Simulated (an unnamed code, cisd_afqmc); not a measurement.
System: CH$_{3}$O, charge 0, doublet.
wB97X-D3(BJ)/def2-SVP geometry:
```xyz
5

C     -0.1690    -0.0946    -0.4449
O      0.2146     0.3740     0.6075
H      0.0407    -1.9218    -0.2190
H     -1.2483    -0.3094    -0.6408
H      0.5047    -0.1936    -1.3313
```
Charge 0, spin multiplicity 2.

Total energies in cc-pVTZ, 13 correlated electrons, 2 frozen orbitals. Open shells are spin-unrestricted; no spin-orbit coupling. Cores are frozen in correlated methods. No relativity. The Monte Carlo rows (phaseless AFQMC, CISD trial, step 0.005/hartree) carry one-sigma bars that omit the constraint's bias. Outlying blocks are dropped, and bars are widened where a walk drifts. Over all cases where full CI ran beside it in this data, AFQMC minus full CI had a median of +0.1 mEh and passed +0.4 mEh in a tenth of the cases. The UHF reference of CH3O (saddle point or complex, doublet) is spin-contaminated (<S^2> up to 0.17 over the pure value in the sets run).

```tsv
method	program	energy (Eh)	minus AFQMC/CISD (mEh)
HF	unnamed code	-114.40123	426.2 ± 0.4
MP2	unnamed code	-114.78500	42.4 ± 0.4
CCSD	unnamed code	-114.80949	17.9 ± 0.4
CCSD(T)	unnamed code	-114.82598	1.4 ± 0.4
AFQMC/CISD	cisd_afqmc	-114.8274 ± 0.0004	0.0
```

The unnamed code is a quantum-chemistry and plane-wave program.
